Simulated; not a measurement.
Reactions of C$_{3}$H$_{7}$NO$_{2}$ (`COCC(=N)O`).

Computed with an electronic-structure code on PBE0-D4/def2-TZVP structures; ΔE is electronic, products minus reactants. CCSD(T)/CBS adds triple-zeta CCSD(T) − MP2 to the extrapolated MP2 energy (def2 sets, frozen cores). This one scheme is used for every species. Functionals use def2-TZVPP. Elements past krypton have def2 core potentials. For In outer-core shells are correlated without core-valence functions, which leaves a few kJ/mol of doubt a bond. Each species was taken in one conformer, which may not be the lowest.

```tsv
reaction	r2SCAN-D4 (kcal/mol)	B2PLYP (kcal/mol)
`COCC(=N)O` + NH₃ → `COCN` + `N=CO`	8.1	7.0
`COCC(=N)O` + CH₃OH → `COC(=N)O` + `COC`	-1.4	-0.5
`COCC(=N)O` + `CCC(C)O` → `CCCC(C)O` + `N=C(O)CO`	-6.6	-6.8
`COCC(=N)O` + `BC` → `CBCOC` + `N=CO`	-5.6	-5.6
`COCC(=N)O` + `[OH][In]([OH])[SH]` → `C[O][In]([OH])[SH]` + `N=C(O)CO`	7.2	6.8
`COCC(=N)O` + H₂S → `N=C(O)S` + `COC`	4.8	5.2
```

Task: Give the CCSD(T)/CBS values in the same order. (Best estimate.)

Result: the program gave: 8.6, 1.5, -8.0, -4.8, 7.0, 6.9 kcal/mol.

Largest T1 diagnostic: 0.016, for `[OH][In]([OH])[SH]`.

Wall times of runs on species here: PBE0-D4/def2-TZVP vibrational analysis (11 runs), 2.9 s to 4 min each. They ran on 2 to 4 threads of various AMD EPYC, Arm Neoverse and Intel Xeon processors (where recorded). Some shared hosts; development build.
